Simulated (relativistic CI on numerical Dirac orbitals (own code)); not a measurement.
## Line list: Electric-dipole lines, Ra XI

Computed by Dirac-Coulomb-Breit CI, orbitals from a KLI potential per configuration, QED by a radiative potential, unscaled Slater integrals (own radial code, finite nucleus).

CI space (outside the closed core [Kr] 4d10 4f14 5s2): 5p6.5d10, 5p6.5d9.6s, 5p6.5d9.5f, 5p6.5d9.6p, 5p6.5d9.5g, 5p6.5d9.6d, 5p5.5d10.5f, 5p6.5d9.7s, 5p6.5d9.7p, 5p6.5d9.6f. Double excitations out of closed p, d and f shells are left out; levels of such configurations are missing from the list, as are those of other unlisted configurations, and high levels can miss mixing partners.

```csv
λ vac (Å),Lower,Upper,A (s⁻¹),gf,Branching (%)
87.213,5p6.5d10 1S_0 [1],5p6.5d9.6f 1P°_1 [103],8.66e+11,2.96e+00,95.9
116.74,5p6.5d10 1S_0 [1],5p6.5d9.5f 1P°_1 [47],2.18e+12,1.33e+01,100.0
130.57,5p6.5d9.5f 3H°_5 [22],5p5.5d10.5f 3G_4 [115],3.38e+11,7.78e+00,72.1
130.65,5p6.5d9.5f 3H°_6 [21],5p5.5d10.5f 3G_5 [114],3.30e+11,9.29e+00,70.6
130.89,5p6.5d9.5f 3G°_5 [27],5p5.5d10.5f 3F_4 [118],2.57e+11,5.94e+00,52.6
230.26,5p6.5d9.5f 3H°_4 [31],5p6.5d9.5g 3I_5 [105],1.04e+11,9.10e+00,94.9
231.45,5p6.5d9.5f 3H°_5 [22],5p6.5d9.5g 3I_6 [88],1.03e+11,1.08e+01,95.1
231.53,5p6.5d9.5f 3H°_6 [21],5p6.5d9.5g 3I_7 [87],1.09e+11,1.32e+01,99.9
234.70,5p6.5d9.5f 1H°_5 [33],5p6.5d9.5g 3I_6 [106],1.06e+11,1.14e+01,98.3
237.80,5p6.5d9.5f 3G°_4 [35],5p6.5d9.5g 3H_5 [110],9.56e+10,8.91e+00,90.9
238.37,5p6.5d9.5f 3G°_5 [27],5p6.5d9.5g 3H_6 [92],9.28e+10,1.03e+01,87.0
240.43,5p6.5d9.5f 1F°_3 [28],5p6.5d9.5g 1G_4 [94],7.28e+10,5.68e+00,71.2
340.55,5p6.5d9.6p 3P°_2 [6],5p6.5d9.6d 3D_2 [39],3.12e+10,2.71e+00,64.6
340.68,5p6.5d9.6p 3F°_3 [7],5p6.5d9.6d 3F_3 [40],2.09e+10,2.55e+00,43.5
343.96,5p6.5d9.6p 3F°_2 [8],5p6.5d9.6d 3G_3 [49],3.98e+10,4.95e+00,81.9
347.65,5p6.5d9.6p 3F°_3 [7],5p6.5d9.6d 3G_4 [38],4.06e+10,6.62e+00,84.7
352.01,5p6.5d9.6p 3P°_2 [6],5p6.5d9.6d 3S_1 [37],3.95e+10,2.20e+00,83.2
406.69,5p6.5d9.6d 3G_4 [38],5p6.5d9.6f 3H°_5 [71],3.96e+10,1.08e+01,95.4
422.96,5p6.5d9.6d 3G_5 [42],5p6.5d9.6f 3H°_6 [72],3.96e+10,1.38e+01,100.0
423.22,5p6.5d9.6s 3D_3 [2],5p6.5d9.6p 3D°_3 [13],1.15e+10,2.16e+00,60.9
423.62,5p6.5d9.6d 3G_4 [52],5p6.5d9.6f 3H°_5 [99],3.91e+10,1.16e+01,99.8
427.44,5p6.5d9.6d 3F_4 [45],5p6.5d9.6f 3G°_5 [78],3.16e+10,9.53e+00,82.9
443.66,5p6.5d9.6p 1D°_2 [11],5p6.5d9.6d 3D_3 [43],1.53e+10,3.15e+00,47.4
444.38,5p6.5d9.6s 3D_3 [2],5p6.5d9.6p 3F°_4 [10],1.75e+10,4.65e+00,100.0
444.40,5p6.5d9.6p 3F°_4 [10],5p6.5d9.6d 3G_5 [42],2.79e+10,9.08e+00,85.8
445.71,5p6.5d9.6s 3D_2 [3],5p6.5d9.6p 1D°_2 [11],1.42e+10,2.11e+00,82.8
445.90,5p6.5d9.6p 3F°_3 [17],5p6.5d9.6d 3G_4 [52],2.72e+10,7.29e+00,85.0
447.77,5p6.5d9.6s 1D_2 [5],5p6.5d9.6p 3F°_3 [17],1.66e+10,3.50e+00,97.5
449.97,5p6.5d9.6p 3D°_3 [13],5p6.5d9.6d 3F_4 [45],1.95e+10,5.32e+00,60.9
674.24,5p6.5d9.6s 3D_3 [2],5p6.5d9.6p 3P°_2 [6],4.43e+09,1.51e+00,88.7
```

Terms are leading LS components. Brackets give the number of a level in order of energy, since labels repeat. The list gives strong lines, with weight on those to low levels, without lines whose two gauges differ by over a factor of 2.5, among the lowest 119 of 123 levels, so that lines to higher ones, which can be the strongest, are missing. Levels whose partners in the same complex of configurations lie outside the list can be far off, and so can their lines. Rates are taken at the computed energies, electric ones in the length gauge.

At this charge transitions that keep the count of f electrons are usually good to a few per cent. Levels and lines within the n = 5 or 6 shells can be off by up to 10 % or somewhat more, and those that change n by about 2 %, since core polarisation is missing. Levels that differ in their count of f electrons can be misplaced by several ten thousand cm⁻¹, since the correlation energy of f electrons is missing or only estimated; rates across such gaps can be off by orders of magnitude.

LS names give the leading component of a level, which can be under half, so a name can repeat, a term be missing and a line seem to break the LS rules.

Time and hardware: the run behind this took 1.2 s on one thread of Arm Neoverse V1. The host was shared with other jobs, which can slow a run.
